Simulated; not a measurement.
Reactions of BrFH$_{5}$NSi$_{2}$, SMILES `F[SiH](Br)N[SiH3]`.

Isolated molecules relaxed with PBE0-D4/def2-TZVP; ΔE leaves out vibrations. CBS: MP2 limit from def2 TZ/QZ plus the TZ coupled-cluster correction, frozen cores. def2 core potentials past Kr. For Br, Ga, In outer-core shells are correlated without core-valence functions, which leaves a few kJ/mol of doubt a bond. Scalar relativity is left out up to krypton. Each species was taken in one conformer, which may not be the lowest.

Problem. Order these by ΔE at CCSD(T)/CBS, lowest first. (Best estimate.)
A. `F[SiH](Br)N[SiH3]` + `CN(C)C` → `CN(C)[SiH3]` + `CN[SiH](F)Br`
B. `F[SiH](Br)N[SiH3]` + `OC([SiH3])Br` → `O[SiH](F)N[SiH3]` + `[SiH3]C(Br)Br`
C. `F[SiH](Br)N[SiH3]` + `C=C=C(N)F` → `C=C=C(F)N[SiH3]` + `N[SiH](F)Br`
D. `F[SiH](Br)N[SiH3]` + `[NH2][GaH][OH]` → `[NH2][GaH][O][SiH3]` + `N[SiH](F)Br`
E. `F[SiH](Br)N[SiH3]` + `CNC(C)O` → `CN[SiH](F)Br` + `CC(O)N[SiH3]`
F. `F[SiH](Br)N[SiH3]` + `[NH2][InH][OH]` → `[OH][InH][NH][SiH3]` + `N[SiH](F)Br`

Solution. D (-50.6 kJ/mol), B (-37.0 kJ/mol), F (-7.0 kJ/mol), C (+3.6 kJ/mol), E (+13.8 kJ/mol), A (+33.2 kJ/mol).

Largest T1 diagnostic: 0.016, for `[NH2][InH][OH]`.

Wall times of runs on species here (7 to 14 atoms): PBE0-D4/def2-TZVP relaxation (16 runs), 12 s to 2.3 min each; PBE0-D4/def2-TZVP vibrational analysis (9 runs), 55 s to 2.5 min each. They ran on 2 to 4 threads of various AMD EPYC, Arm Neoverse and Intel Xeon processors (where recorded). Some hosts were shared, so the times are rough. The program was a development build.
